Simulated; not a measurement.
Program: an electronic-structure code.

input.yaml

```yaml
crystal:
  lattice:
    - [9.25213, 0.0, 0.0]
    - [0.0, 9.25213, 0.0]
    - [0.0, 0.0, 9.25213]
  atoms:
    - { symbol: C, position: [-0.05777971, 0.14980166, 0.84069905] }
    - { symbol: O, position: [-0.13043313, 0.09452027, 0.92740657] }
    - { symbol: O, position: [0.0355113, 0.19950206, 0.77184118] }
    - { symbol: C, position: [0.31540866, 0.61010434, 0.46191809] }
    - { symbol: O, position: [0.38400696, 0.53273785, 0.38806157] }
    - { symbol: O, position: [0.24132995, 0.69703932, 0.51884896] }
    - { symbol: C, position: [0.70708097, 0.53059434, 0.36113074] }
    - { symbol: O, position: [0.70303546, 0.55302289, 0.484274] }
    - { symbol: O, position: [0.70683361, 0.4982993, 0.24034013] }
    - { symbol: C, position: [0.33102874, 0.07078931, 0.11376157] }
    - { symbol: O, position: [0.39961067, 0.17385934, 0.08219055] }
    - { symbol: O, position: [0.25019396, -0.01625772, 0.15387936] }
    - { symbol: C, position: [1.12808541, 0.04837975, 0.51907784] }
    - { symbol: O, position: [1.25110268, 0.0791773, 0.50442328] }
    - { symbol: O, position: [1.01020267, 0.01042137, 0.51985962] }
    - { symbol: C, position: [0.53846761, 0.16930037, 0.48087989] }
    - { symbol: O, position: [0.57331927, 0.05460848, 0.52917714] }
    - { symbol: O, position: [0.50007091, 0.27967242, 0.42648752] }
    - { symbol: C, position: [0.01118299, 0.69048331, 0.78515849] }
    - { symbol: O, position: [0.0324205, 0.81610919, 0.80233635] }
    - { symbol: O, position: [0.00664972, 0.56683284, 0.77305456] }
    - { symbol: C, position: [0.54741573, 0.4208786, 0.83544779] }
    - { symbol: O, position: [0.66857177, 0.39766243, 0.85466762] }
    - { symbol: O, position: [0.42217554, 0.41554817, 0.80696116] }
    - { symbol: C, position: [0.26998636, 0.61351256, 0.08631134] }
    - { symbol: O, position: [0.1685622, 0.570161, 0.15170221] }
    - { symbol: O, position: [0.37000408, 0.64935608, 0.01798321] }
    - { symbol: C, position: [0.67570059, 0.81369508, 0.05832358] }
    - { symbol: O, position: [0.56999952, 0.87583965, 0.08489202] }
    - { symbol: O, position: [0.78307986, 0.75716133, 0.0280719] }
    - { symbol: C, position: [0.01110071, 0.30054049, 0.26549544] }
    - { symbol: O, position: [-0.0096023, 0.3443565, 0.38369525] }
    - { symbol: O, position: [0.02392712, 0.26347343, 0.14764801] }
    - { symbol: C, position: [0.39170094, 0.87629852, 0.77946861] }
    - { symbol: O, position: [0.33427493, 0.98460625, 0.81713782] }
    - { symbol: O, position: [0.45037387, 0.76561328, 0.76262641] }
basis:
  ecutwfc: 420.0
kpoints:
  mp_grid: { grid: [1, 1, 1] }
hamiltonian:
  xc: pbe
  dispersion: d3bj
scf:
  occupations: { method: fermi_dirac, width: 0.02 }
  lower_state_search: "off"
  max_iter: 50
md:
  timestep: 10
  n_steps: 25
  ensemble: nvt_langevin
  temperature: 350.0
  initial_velocities: maxwell_boltzmann
  seed: 373512
  friction: 0.005
  pressure: 1.0
```

Command:

```bash
$ dft run input.yaml --threads 2 --pin off --max-ram 5120MiB --backend cpu --events-out ev --progress --plain --runs-dir out
```

Q: What does the program answer?

A: The program refused the input.

```
Error: invalid value for `md.pressure`: only applies to ensemble: npt_langevin — drop it or switch ensemble
```

Cost: the PBE-D3(BJ) dynamics run behind this (36 atoms in its input) lasted 0.05 s of wall time on 2 threads of AMD EPYC 7R13 (Zen 3). The host was shared, and the program was a development build.
